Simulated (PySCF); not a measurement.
Method: PySCF 2.14.0, delta-SCF UKS SCAN, pcX-2 on the ionised atom, pcseg-1 elsewhere, spin-free X2C. Geometries: PBE0-D3(BJ)/def2-SVP; isolated species, one conformer each. Values against the vacuum level.

(1) Rank by computed C 1s binding energy, lowest first.
A. C5 in `[BH2:1][CH2:2][BH:3][B:4]([CH3:5])[CH3:6]`
B. C1 in `[CH3:1][CH:2]([CH3:3])[SiH3:4]`
C. C4 in `[BH3-:1][N+:2]#[C:3][CH2:4][O:5][C:6]([F:7])([F:8])[F:9]`
D. C1 in `[CH3:1][C:2]#[C:3][SiH2:4][Br:5]`

(2) Rank by computed Si 1s binding energy, lowest first.
A. Silicon in `CC#C[SiH2]Br`
B. Silicon in `CC(C)[SiH3]`
C. Silicon in `C[SiH](C)C`

Results:

(1) A (290.04 eV), B (290.62 eV), D (291.94 eV), C (295.28 eV).

The highest is bonded to O, C and 2 H, the lowest to 3 H and B; the range is 5.24 eV.

(2) C (1845.82 eV), B (1846.16 eV), A (1847.65 eV).

From the lowest up, the atoms are bonded to: 3 C and H (1845.82); C and 3 H (1846.16); Br, C and 2 H (1847.65).

Timing: 5 timed runs behind this (inputs of 10 to 17 atoms) needed 13 to 75 s of wall time each (median 30 s), on one thread of Arm Neoverse V1 or Arm Neoverse V2 (where recorded). Some hosts were shared with other jobs.
